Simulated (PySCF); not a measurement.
From one molecule to another.

First species: C7H13NSi.
Structure used (GFN2-xTB), in Å, numbered top down from 1:
```xyz
22
C7H13NSi angstrom
C     -2.0042    2.3028    2.0895
C     -1.4718    1.8678    0.9533
C     -0.7846    0.5958    0.7521
C     -0.7531   -0.3817    1.8991
N     -0.2570    0.4473   -0.3953
C      0.5152   -0.6597   -0.8146
Si     2.3506   -0.1372   -0.4945
C      0.3542   -0.8707   -2.2788
C      0.4524   -2.0420   -2.8828
H     -1.9838    1.7309    3.0017
H     -2.4822    3.2660    2.1502
H     -1.5055    2.4845    0.0657
H     -1.7358   -0.4485    2.3601
H     -0.4550   -1.3739    1.5702
H     -0.0398   -0.0420    2.6492
H      0.3221   -1.5996   -0.2759
H      3.2067   -1.2361   -0.9426
H      2.6176    1.0916   -1.2331
H      2.5033    0.0877    0.9449
H      0.1521    0.0313   -2.8382
H      0.6442   -2.9494   -2.3322
H      0.3440   -2.1454   -3.9486
```

Second species: C7H11OP.
SMILES: `CCCPc1ccco1`

Levels: PBE0/pcSseg-1 for dipole moment, HOMO energy, LUMO energy and HOMO–LUMO gap; GFN2-xTB for rotational constant A and rotational constant C. Geometries: GFN2-xTB. Each species is one conformer at its optimised geometry, gas phase, non-relativistic unless stated. Electronic properties by PySCF.

Dipoles, sizes and rotational constants follow the conformer. The torsions of the flexible species, by atom-mapped SMILES:
- `[CH2:1]=[CH:2]/[C:3]([CH3:4])=[N:5]/[C@H:6]([SiH3:7])[CH:8]=[CH2:9]`: C1–C2–C3–C4 5°, C3–N5–C6–Si7 -95°, N5–C6–C8–C9 -151°
- `[CH3:1][CH2:2][CH2:3][PH:4][c:5]1[cH:6][cH:7][cH:8][o:9]1`: C1–C2–C3–P4 63°, C2–C3–P4–C5 167°, C3–P4–C5–C6 -108°

Q: Which of the two has the higher dipole moment, and by how much?

A: The first: 1.72 D against 1.51 D, a difference of 0.21 D.

Q: Which of the two has the higher HOMO energy, and by how much?

A: The second: -6.19 eV against -6.73 eV, a difference of 0.54 eV.

Q: Which has the higher rotational constant A?

A: The second: 4.173 GHz against 2.308 GHz, a difference of 1.865 GHz.

Q: Which of the two has the higher HOMO–LUMO gap, and by how much?

A: The second: 6.19 eV against 5.67 eV, a difference of 0.52 eV.

Q: Which has the higher LUMO energy?

A: The second: 0.00 eV against -1.06 eV, a difference of 1.06 eV.

Q: Which has the higher rotational constant C?

A: The first: 0.642 GHz against 0.624 GHz, a difference of 0.018 GHz.

On the first: The dipole matches unit charges of opposite sign 0.36 Å apart (1 e·Å = 4.8032 D).

On the second: In atomic units the dipole is 0.59 e·bohr (1 au = 2.5417 D).

Of two timed runs behind this (PBE0/pcSseg-1 NMR shielding; inputs of 20 to 22 atoms), the shorter took 47 s of wall time and the longer 62 s, on one thread of Arm Neoverse N1 or Arm Neoverse V2. The hosts were shared with other jobs.
